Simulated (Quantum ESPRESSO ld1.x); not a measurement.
Values are calculated unless marked as measured or tabulated.
Neutral radium, configuration [Rn] 6d1 7s1 (not the ground configuration). Level of theory: Dirac Kohn-Sham, LDA (Slater exchange, Perdew-Zunger correlation), spin-unpolarised, spherical densities, point nucleus; open shells fill j = l - 1/2 first (ld1.x of Quantum ESPRESSO 7.5).

Radial electron density D(r) = 4 pi r^2 rho(r):

| r (bohr) | D(r) (e/bohr) |
|---|---|
| 0.002101 | 47.03 |
| 0.002485 | 56.84 |
| 0.002917 | 67.30 |
| 0.00345 | 79.23 |
| 0.004049 | 91.12 |
| 0.004751 | 103.0 |
| 0.00562 | 114.5 |
| 0.006596 | 123.7 |
| 0.007802 | 130.4 |
| 0.009156 | 133.3 |
| 0.01074 | 132.5 |
| 0.01271 | 128.3 |
| 0.01492 | 122.7 |
| 0.01764 | 118.1 |
| 0.02071 | 118.0 |
| 0.0243 | 124.1 |
| 0.02874 | 137.2 |
| 0.03373 | 152.6 |
| 0.0399 | 165.3 |
| 0.04683 | 168.0 |
| 0.05539 | 159.0 |
| 0.065 | 144.7 |
| 0.07628 | 135.4 |
| 0.09024 | 139.4 |
| 0.1059 | 153.1 |
| 0.1253 | 161.6 |
| 0.147 | 150.4 |
| 0.1725 | 123.6 |
| 0.2041 | 100.1 |
| 0.2395 | 98.13 |
| 0.2833 | 109.9 |
| 0.3324 | 112.0 |
| 0.3932 | 92.95 |
| 0.4615 | 65.41 |
| 0.5415 | 45.07 |
| 0.6406 | 36.18 |
| 0.7518 | 32.48 |
| 0.8893 | 26.60 |
| 1.044 | 19.24 |
| 1.225 | 13.15 |
| 1.449 | 9.370 |
| 1.7 | 7.267 |
| 2.011 | 5.389 |
| 2.36 | 3.649 |
| 2.769 | 2.224 |
| 3.276 | 1.264 |
| 3.845 | 0.7809 |
| 4.548 | 0.5148 |
| 5.337 | 0.3466 |
| 6.313 | 0.2056 |
| 7.409 | 0.1061 |
| 8.694 | 0.04515 |
| 10.28 | 0.01477 |
| 12.07 | 0.004117 |
| 14.28 | 0.0008614 |
| 16.75 | 0.0001558 |

D(r) has 4 maxima, at r = 0.00953, 0.0450, 0.124, 0.314 bohr, and minima at 0.0193, 0.0794, 0.225 bohr, inside which lie 2.06, 10.96, 30.21 electrons.

The calculation behind this took 0.89 s of wall time on one thread (processor not recorded).
